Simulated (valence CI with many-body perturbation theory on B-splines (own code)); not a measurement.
## Mc⁴³⁺: what the settings do

Calculated by configuration interaction combined with many-body perturbation theory (CI+MBPT): four valence electrons over a frozen Dirac-Fock core [Xe] 4f14, radial functions for each j: 6 s, 6 p, 5 d, 5 f, 1 g, with the one-electron correlation potential Σ1 (screened to all orders), the two-electron term Σ2, the three-electron term Σ3, Breit, model QED; selected single and double excitations, second order for the rest, scaled by the run's own slope (own B-spline code, finite nucleus).

No measured spectrum was set against this ion. As an estimate, large intervals hold to a few tenths of a per cent, small ones and those within an open d or f shell to about a per cent. The list stops below the first excitations out of the core. Only levels of the ground parity were solved; by the run's estimate the other parity begins above the list, which can be wrong where configurations are misplaced. The start configuration was taken from a lighter ion of the sequence.

The reference run has the lowest level (5d3/2^4) J=0 and an ionisation energy of 1682.88 eV. Its largest variational space holds 8304 state functions.

Levels are named by their leading jj configuration (3d3/2^4 stands for four electrons in 3d with j = 3/2), which in mixed levels can hold well under half, so a name can repeat and another be missing. Letters in brackets count levels of one name in rising energy.

Changed runs:
A. correlating orbitals by l 3 3 3 3 1 → 4 1 3 3 3
B. size limit of the variational space 10000 → 3000; second order for the rest on → off
C. core polarisation of operators on → off
D. factor on the speed of light 1 → 0.9 (bad on purpose)

Excitation energies of the reference run in cm⁻¹, and shifts in cm⁻¹:

| Level | Reference | A | B | C | D |
| --- | --- | --- | --- | --- | --- |
| (5d3/2^3 5d5/2) J=1 | 355118 | +35 | +32 | 0 | +90628 |
| (5d3/2^3 5d5/2) J=4 | 391480 | 0 | +191 | 0 | +90745 |
| (5d3/2^3 5d5/2) J=2 | 399759 | +3.7 | +187 | 0 | +91257 |
| (5d3/2^3 5d5/2) J=3 | 407680 | -3.6 | +196 | 0 | +91257 |
| (5d3/2^2 5d5/2^2) J=2 [a] | 733372 | +46 | +99 | 0 | +180808 |
| (5d3/2^2 5d5/2^2) J=0 [a] | 735512 | +47 | 0 | 0 | +181558 |
| (5d3/2^2 5d5/2^2) J=4 [a] | 746287 | +34 | +145 | 0 | +181561 |
| (5d3/2^2 5d5/2^2) J=3 [a] | 749190 | +39 | +174 | 0 | +181799 |
| (5d3/2^2 5d5/2^2) J=5 | 761887 | +18 | +51 | 0 | +181388 |
| (5d3/2^2 5d5/2^2) J=6 | 772921 | +3.2 | +15 | 0 | +181405 |
| (5d3/2^2 5d5/2^2) J=1 | 774043 | +22 | +46 | 0 | +181789 |
| (5d3/2^2 5d5/2^2) J=3 [b] | 781027 | +10 | +234 | 0 | +181275 |
| Ionisation energy (eV) | 1682.88 | +0.0067 | 0 | 0 | +4.11 |

No effect on these energies: C.

Timing: 5 timed runs behind this needed 47 to 56 s of wall time each (median 53 s), on one thread of Arm Neoverse V1. The hosts were shared, so the times are rough.
